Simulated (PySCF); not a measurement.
C5H11OSi (doublet state).
Z-matrix (Å and degrees, GFN2-xTB geometry), rows numbered from 1:
```
C 
C   1  1.3204
O   2  1.3428  1  126.38
Si  3  1.6291  2  132.18  1     1.19
C   4  1.9259  3  101.72  2   179.28
C   5  1.4635  4  110.89  3   -63.43
C   6  1.4804  5  121.55  4   -81.36
H   1  1.0752  2  121.35  3    -0.19
H   1  1.0733  2  120.84  3   179.88
H   2  1.0846  1  121.93  3  -179.75
H   4  1.4662  3  111.25  2   -61.00
H   4  1.4647  3  111.19  2    61.60
H   5  1.0898  4  106.89  3   175.38
H   5  1.0897  4  108.50  3    58.69
H   6  1.0766  5  118.74  4    84.12
H   7  1.0894  6  110.81  5   -28.46
H   7  1.0907  6  110.92  5  -149.48
H   7  1.0980  6  111.80  5    91.42
```

The hyperfine couplings belong to this conformer and change with its torsions.

Identity: `C=CO[SiH2]C[CH]C` [radical].

Method: PySCF 2.14.0, UKS B3LYP, pcH-1 on C H O Si, non-relativistic, mean-field spin-orbit, GIAO. One conformer (not necessarily the lowest) at the GFN2-xTB geometry, without solvent, vibrations or thermal averaging. A GFN2-xTB geometry isn't a minimum of the functional, and hyperfine couplings can be far from their values at a DFT geometry. No stability test was run, so a lower SCF solution isn't excluded.

The largest Mulliken spin populations are on C6 (+0.98), C7 (-0.08), Si4 (+0.08) and C5 (-0.08). No atom but C6 exceeds +0.15. The positive populations add up to 1.20 and the negative ones to -0.20, together 2S = 1. The angles at C6 add up to 358.4°, so it is nearly planar; its axial dipolar tensor and the negative coupling of its proton fit spin in a p orbital normal to that plane.

(1) McConnell's relation a(H) = Q·ρ ties the coupling of a proton on a planar π carbon to the spin population of that carbon. What Q do the computed values give?

(2) How do the β-proton couplings of this frozen conformer go with θ, the angle between the C–H bond and the normal to the plane of the spin centre's three neighbours, both seen down the bond from centre to carbon?

(3) What would the freely rotating methyl group on C7 show?

Answers

(1) 
| H | C | ρ(C) | a(H) (G) | a/ρ (G) |
| --- | --- | --- | --- | --- |
| H15 | C6 | +0.978 | -20.69 | -21.2 |

One proton gives one ratio, Q = -21.2 G, and no test of linearity. In every row coupling and population have opposite signs.

(2) 
| β H | on | centre | θ (°) | cos²θ | a (G) |
| --- | --- | --- | --- | --- | --- |
| H13 | C5 | C6 | 59 | 0.26 | +17.95 |
| H14 | C5 | C6 | 61 | 0.23 | +14.62 |
| H16 | C7 | C6 | 68 | 0.14 | +7.02 |
| H17 | C7 | C6 | 53 | 0.37 | +19.16 |
| H18 | C7 | C6 | 8 | 0.98 | +50.08 |

Fitting the Heller–McConnell form a = ρ(B0 + B2 cos²θ), with Mulliken ρ = 0.98, gives B0 = 2.6 G and B2 = 49.8 G, with a largest miss of 2.7 G. By this fit the coupling would be 51.2 G at θ = 0° and 2.5 G at 90°.

(3) Three equal couplings, a 1:3:3:1 quartet. The mean of the three values of this geometry estimates the splitting: 25.4 G, or 71.2 MHz (three bonds 120° apart have a mean cos²θ of 1/2 at any torsion).

Couplings in gauss use g_iso = 2.0028.

The PySCF run behind this (18 atoms in its input) took 93 s of wall time on one thread of Arm Neoverse V1, with a peak memory of 0.97 GiB. The host was shared, so the time is rough.
